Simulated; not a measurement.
Question: Valence configurations of At+. All-electron calculation, scalar-relativistic Kohn-Sham, PBE, spin-polarised, spherical densities, finite nucleus; open shells are filled with parallel spins first (spin-orbit coupling, left out, can overturn this in heavy ions); Fermi nuclear charge, rms radius 5.5391 fm. Program: a radial shooting solver on a logarithmic mesh with Libxc functionals. Order these by energy: [Xe] 4f14 5d10 6p6; [Xe] 4f14 5d10 6s1.5 6p4.5; [Xe] 4f14 5d9 6s2 6p5; [Xe] 4f14 5d10 6s1 6p5; [Xe] 4f14 5d9 6s1.5 6p5.5; [Xe] 4f13 5d10 6s2 6p5; [Xe] 4f13 5d9 6s2 6p6; [Hg] 6p4; [Xe] 4f14 5d8 6s2 6p6.

Answer: From the lowest, in eV above it: [Hg] 6p4 0.000; [Xe] 4f14 5d10 6s1.5 6p4.5 6.748; [Xe] 4f14 5d10 6s1 6p5 13.529; [Xe] 4f14 5d10 6p6 27.974; [Xe] 4f14 5d9 6s2 6p5 36.140; [Xe] 4f14 5d9 6s1.5 6p5.5 43.248; [Xe] 4f14 5d8 6s2 6p6 75.137; [Xe] 4f13 5d10 6s2 6p5 199.38; [Xe] 4f13 5d9 6s2 6p6 240.81. NIST lists [Hg] 6p4 as the ground configuration; this level of theory agrees among the configurations tried. The energies are those of spherical high-spin densities, not of single terms.

Cost: 9 timed runs behind this took 0.36 to 0.4 s of wall time each (median 0.39 s), on one thread of Arm Neoverse N1. The hosts were shared, so the times are rough.
